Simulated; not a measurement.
Ideal-gas functions of `[NH2][AlH][Br]` at 298.15 K and 1 bar, from a frequency run at PBE0-D4/def2-TZVP.

Molar mass 123.92 g/mol, point group Cs (symmetry number 1), electronic degeneracy 1, moments of inertia 23.47, 214.336, 237.806 u Å². Harmonic wavenumbers (cm⁻¹, unscaled): 162, 360, 397, 411, 505, 567, 733, 844, 1562, 1982, 3609, 3702.

Use S(trans) = R[1.5 ln M + 2.5 ln T − 1.1517]; rotational temperatures θ = 24.2544 K / I; S(rot) = R[ln(√π/σ · √(T³/θAθBθC)) + 1.5]; for each mode x = 1.438777 ν̃/T, S = R[x/(eˣ − 1) − ln(1 − e⁻ˣ)] and H = RT x/(eˣ − 1); 1 cm⁻¹ = 0.0119627 kJ/mol; R = 8.31446 J/(mol·K).

Problem. By hand: the entropy, in J/(mol·K).

Solution. Translation 169.0. Rotation: θ = 1.0334, 0.1132, 0.102 K, giving 106.7. Vibration, mode by mode: 10.57, 4.69, 4.07, 3.86, 2.70, 2.13, 1.13, 0.73, 0.04, 0.01, 0.00, 0.00, in all 29.9. Electronic 0.0. Sum 305.6 J/(mol·K).

Problem. By hand: H − E and G − E in kJ/mol, counted from the electronic energy.

Solution. Zero-point energy ½ × 14834 × 0.0119627 = 88.7; thermal vibration 5.7; translation, rotation and pV give 4 RT = 9.9. H − E = 104.3 kJ/mol, and G − E = 104.3 − 298.15 × 305.6/1000 = 13.2 kJ/mol.

Vibration gives 10 % of the entropy. The sum counts one conformer and one mirror image; others add a mixing term.

Wall times of runs on this molecule (6 atoms): PBE0-D4/def2-TZVP relaxation, 21 s; PBE0-D4/def2-TZVP vibrational analysis, 80 s. They ran on 2 threads (processor not recorded). The program was a development build.
